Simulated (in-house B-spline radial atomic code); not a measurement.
Ionisation energies with and without relativity, with size and susceptibility from the Dirac run. Dirac energy differences include first-order Breit, QED and recoil terms. NIST's values go from ground level to ground level; the uncertainty of those that are theory runs from under 0.1 % in few-electron ions to several per cent in heavy many-electron ones. Computed with a radial B-spline atomic code at the basis-set limit: non-relativistic Hartree-Fock and Dirac-Hartree-Fock, averages of the configuration (point nuclei without relativity, finite nuclei with it).

For ions that NIST doesn't list, the configuration is carried over from the isoelectronic series.

```json
{"ion": "N+", "configuration": "[He] 2s2 2p2", "configuration after": "[He] 2s2 2p1", "ionisation non-relativistic (eV)": "28.073", "ionisation Dirac Breit and QED (eV)": "28.065", "tabulated value (eV)": "29.60125", "tabulated kind": "semi-empirical", "radius at density 0.001 (bohr)": "2.988", "diamagnetic susceptibility (10⁻⁶ cm³/mol)": "-6.1989"}
{"ion": "Al+", "configuration": "[Ne] 3s2", "configuration after": "[Ne] 3s1", "ionisation non-relativistic (eV)": "17.523", "ionisation Dirac Breit and QED (eV)": "17.551", "tabulated value (eV)": "18.82855", "tabulated kind": "measured", "radius at density 0.001 (bohr)": "3.938", "diamagnetic susceptibility (10⁻⁶ cm³/mol)": "-13.641"}
{"ion": "Cl+", "configuration": "[Ne] 3s2 3p4", "configuration after": "[Ne] 3s2 3p3", "ionisation non-relativistic (eV)": "?", "ionisation Dirac Breit and QED (eV)": "?", "tabulated value (eV)": "?", "tabulated kind": "measured", "radius at density 0.001 (bohr)": "?", "diamagnetic susceptibility (10⁻⁶ cm³/mol)": "?"}
{"ion": "Cr+", "configuration": "[Ar] 3d5", "configuration after": "[Ar] 3d4", "ionisation non-relativistic (eV)": "13.580", "ionisation Dirac Breit and QED (eV)": "13.471", "tabulated value (eV)": "16.48631", "tabulated kind": "measured", "radius at density 0.001 (bohr)": "3.498", "diamagnetic susceptibility (10⁻⁶ cm³/mol)": "-17.14"}
{"ion": "Tc+", "configuration": "[Kr] 4d5 5s1", "configuration after": "[Kr] 4d5", "ionisation non-relativistic (eV)": "?", "ionisation Dirac Breit and QED (eV)": "?", "tabulated value (eV)": "?", "tabulated kind": "semi-empirical", "radius at density 0.001 (bohr)": "?", "diamagnetic susceptibility (10⁻⁶ cm³/mol)": "?"}
{"ion": "Cn+", "configuration": "[Rn] 5f14 6d10 7s1", "configuration after": "[Rn] 5f14 6d9 7s1", "ionisation non-relativistic (eV)": "24.621", "ionisation Dirac Breit and QED (eV)": "21.068", "tabulated value (eV)": "-", "tabulated kind": "-", "radius at density 0.001 (bohr)": "3.984", "diamagnetic susceptibility (10⁻⁶ cm³/mol)": "-53.773"}
```

Question: Fill in the row of Cl+.

Answer: ionisation non-relativistic (eV): 24.320; ionisation Dirac Breit and QED (eV): 24.303; tabulated value (eV): 23.81364; radius at density 0.001 (bohr): 3.566; diamagnetic susceptibility (10⁻⁶ cm³/mol): -16.374.

Question: Fill in the row of Tc+.

Answer: ionisation non-relativistic (eV): 13.076; ionisation Dirac Breit and QED (eV): 13.508; tabulated value (eV): 15.26; radius at density 0.001 (bohr): 4.252; diamagnetic susceptibility (10⁻⁶ cm³/mol): -34.398.

Run times: 24 timed runs behind this took 0.03 to 2.5 s of wall time each (median 0.52 s), on one thread (processor not recorded).
